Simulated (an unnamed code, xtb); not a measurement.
One start, two levels: C2H6Ge2 (intended: SMILES [GeH3][GeH]1[CH]=[CH]1), positions of Ge1 and C3 exchanged.

```xyz
10

Ge    -0.0023    -1.7900     0.6373
Ge    -0.8232    -0.1848     0.4298
C      0.0488     1.1817    -1.3305
C      0.5712    -0.7317     1.4548
H      0.9112     0.3089    -2.2775
H      0.9256     2.3056    -0.7217
H     -1.1237     1.8100    -2.1261
H     -1.8723     0.3761     1.4234
H      0.0367    -2.8303     0.3340
H      1.3281    -0.4455     2.1765
```
Charge 0, spin multiplicity 1.

With GFN2-xTB (xtb 6.7.1) the first stationary point (minimum) lies 22.09 eV below the start; its bonds differ from those of the intended molecule before the exchange (lost Ge1–Ge2, Ge1–H5, Ge1–H6, Ge1–H7 …; formed Ge1–C4, Ge1–H9, C3–H5, C3–H6 …), SMILES [H]/[Ge]=[CH]/[GeH][CH3]; point group Cs.

Task: What does PBE0/def2-TZVP, restricted as run in the unnamed code give from the same start?

Result: A different structure: the first stationary point (minimum) lies 15.97 eV below the start; it keeps the start's Ge1–Ge2–C4 ring, and its bonds differ from those of the intended molecule before the exchange (lost Ge1–H5, Ge1–H6, Ge1–H7, C3–C4 …; formed Ge1–C4, Ge1–H9, C3–H5, C3–H6 …), SMILES [H][Ge]1=[CH][Ge@H]1[CH3]; point group C1.
Distances (Å): Ge1–Ge2 2.362, Ge1–C4 1.800, Ge1–H9 1.539, Ge2–C3 1.954, Ge2–C4 1.937, Ge2–H8 1.548, C3–H5 1.089, C3–H6 1.093, C3–H7 1.091, C4–H10 1.083; angles (°): Ge2–Ge1–C4 53.4, Ge2–Ge1–H9 175.4, C4–Ge1–H9 130.9, Ge1–Ge2–C3 123.2, Ge1–Ge2–C4 48.3, Ge1–Ge2–H8 119.3, C3–Ge2–C4 122.7, C3–Ge2–H8 110.1, C4–Ge2–H8 121.0, Ge2–C3–H5 110.0, Ge2–C3–H6 109.2, Ge2–C3–H7 110.4, H5–C3–H6 109.2, H5–C3–H7 109.6 (the first ones only). PBE0: Another start of this set ends 0.64 eV lower at this level (bonds 1 C–C, 1 C–Ge, 3 C–H, 1 Ge–Ge, 4 Ge–H; C1). Bonds are judged by distance (1.2 times the sum of covalent radii, 1.32 for bridging hydrogen, 1.5 where pieces are held stiffly; atoms across a flat four-ring of two O, N, S or halogen bridges, and doubly bridged s-block atoms, are not joined).
